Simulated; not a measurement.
Task: Method: scalar-relativistic Kohn-Sham, r2SCAN, spin-polarised, spherical densities, finite nucleus; open shells are filled with parallel spins first (spin-orbit coupling, left out, can overturn this in heavy ions); meta-GGA in the generalised Kohn-Sham scheme; Fermi nuclear charge, rms radius of each element as measured or else 0.836 A^(1/3) + 0.57 fm; computed with a radial shooting solver on a logarithmic mesh with Libxc functionals. Each species is in its NIST ground configuration. Rank K3+, Fr3+, Cs3+, Rb3+ by Delta-SCF ionisation energy (eV), largest first.

Result: K3+ 60.266, Rb3+ 51.493, Cs3+ 43.421, Fr3+ 40.316.

Timing: 8 timed runs behind this took 0.1 to 0.27 s of wall time each (median 0.16 s), on one thread (processor not recorded).
